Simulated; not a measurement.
C3H6O, triplet, at a GFN2-xTB geometry (a higher spin typed on purpose: for a closed-shell molecule this is an excited state). Base run: the program with SVWN5/pcseg-1.

The program was given this input:
Input:
```yaml
crystal:
  periodic: [false, false, false]
  atoms:
    - {symbol: C, position_ang: [-1.22713005, 0.02141269, -0.69405154]}
    - {symbol: C, position_ang: [-0.02911417, 0.21941696, 0.24625267]}
    - {symbol: C, position_ang: [1.27910480, 0.20129301, -0.55801993]}
    - {symbol: O, position_ang: [-0.04578439, -0.39954827, 1.37186713]}
    - {symbol: H, position_ang: [-1.20606097, -0.96417817, -1.16962628]}
    - {symbol: H, position_ang: [-1.20262401, 0.79356714, -1.45777495]}
    - {symbol: H, position_ang: [-2.12948942, 0.10849515, -0.09514843]}
    - {symbol: H, position_ang: [2.09007661, 0.41134659, 0.13387813]}
    - {symbol: H, position_ang: [1.44992679, -0.77354963, -1.02546649]}
    - {symbol: H, position_ang: [1.22728260, 0.96796913, -1.32588623]}
basis:
  gaussian:
    orbitals: pcseg-1.json
hamiltonian:
  xc: {name: SVWN5}
magnetization: {spin_polarized: true, initial_magnetization: 2}
```
The basis file holds pcseg-1 in the JSON format of the Basis Set Exchange.

Variants of this job, named by their change:

| change | ΔE vs base (mEh) |
|---|---|
| base | 0.000 |
| final_grid = 10, 20, 41 | 0.000 |
| fitting.mean_field = cc-pVTZ-JKFIT | -0.076 |
| lower_state_search = off | 0.000 |
| final_grid = 14, 28, 59 | -0.001 |
| forces = on | 0.000 |
| fitting.mean_field = def2-universal-JKFIT | -0.089 |
| lower_state_search = full | 0.000 |
| point_charge = charge:0.5 position_ang:-1.6383, 3.753, 2.774 | -3.769 |
| final_grid = 6, 12, 29 | -0.004 |
| point_charge = charge:-1.0 position_ang:3.7193, -3.1515, -2.1478 | -6.174 |
